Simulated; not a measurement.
trans-Si(OMe2)2Cl4 (C4H12Cl4O2Si). Total charge 0; triplet. Geometry r2SCAN-D4/def2-SVP, that of the neutral singlet.

```xyz
23

Si   -0.060    0.028   -0.045
O     1.202    1.148   -1.076
C     2.534    0.714   -1.408
C     1.032    2.571   -1.223
H     2.542   -0.379   -1.369
H     3.249    1.131   -0.683
H     2.757    1.063   -2.428
H     1.663    3.095   -0.490
H     1.317    2.839   -2.252
H    -0.024    2.796   -1.050
O    -1.361   -1.073    0.957
C    -1.234   -1.338    2.367
C    -2.277   -1.973    0.306
H    -0.602   -0.553    2.792
H    -0.773   -2.326    2.515
H    -2.240   -1.301    2.808
H    -1.874   -2.997    0.341
H    -3.241   -1.911    0.833
H    -2.387   -1.640   -0.729
Cl   -0.346    1.628    1.402
Cl    0.239   -1.578   -1.482
Cl    1.576   -0.757    1.160
Cl   -1.691    0.812   -1.246
```

Single mean-field runs in def2-TZVP are fitted with def2-universal-jkfit. At PBE0-D4/def2-TZVP a singlet of charge 0 lies 5.12 eV below the triplet at the same geometry.

Task: Estimate the α-spin orbital energies around the gap (eV) with PBE-D4/def2-TZVP, r2SCAN-D4/def2-TZVP, PBE0-D4/def2-TZVP.

Result: 
```tsv
orbital	PBE-D4/def2-TZVP	r2SCAN-D4/def2-TZVP	PBE0-D4/def2-TZVP
HOMO−5	-7.41	-7.82	-8.89
HOMO−4	-7.17	-7.54	-8.61
HOMO−3	-7.02	-7.40	-8.56
HOMO−2	-7.02	-7.40	-8.56
HOMO−1	-6.70	-7.11	-8.14
HOMO	-1.58	-1.57	-2.27
LUMO	0.02	0.36	0.98
LUMO+1	0.17	0.70	1.03
LUMO+2	0.50	1.18	1.37
LUMO+3	0.81	1.42	1.81
LUMO+4	1.26	1.79	2.14
LUMO+5	1.27	1.80	2.15
β HOMO	-6.87	-7.11	-7.77
β LUMO	-6.10	-6.29	-5.86
```

Wall time of the runs with 23 atoms in the input: PBE-D4/def2-TZVP single point, 3.7 s; r2SCAN-D4/def2-TZVP single point, 4.8 s; PBE0-D4/def2-TZVP single point, 6 s. They ran on one NVIDIA H100 GPU, with 2 threads of AMD EPYC 7R13. Launch command: `dft run in.yaml --threads 2 --pin off --events-out ev --progress --plain --max-ram 22528MiB --backend cuda --devices 0, --max-vram 18GiB`. This isn't a like-for-like benchmark. The hosts and some GPUs were shared, and the program was a development build.
